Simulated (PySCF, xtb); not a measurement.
C4H3NO, SMILES N#CC1=CCO1.

GFN2-xTB run with xtb 6.7.1 at its own geometry gives an orbital gap of 3.56 eV and a dipole moment of 4.49 D.

Geometry: B3LYP-D3(BJ)/def2-SVP. The structure was generated by enumeration, and PubChem lists no compound with its InChIKey, so it may never have been made.

Question: What does PySCF with M06-2X/def2-TZVP give? (An estimate is asked for; the answer gives what the named calculation found.)

Answer: gap 8.03 eV (levels -8.77 and -0.74 eV), dipole 4.66 D.
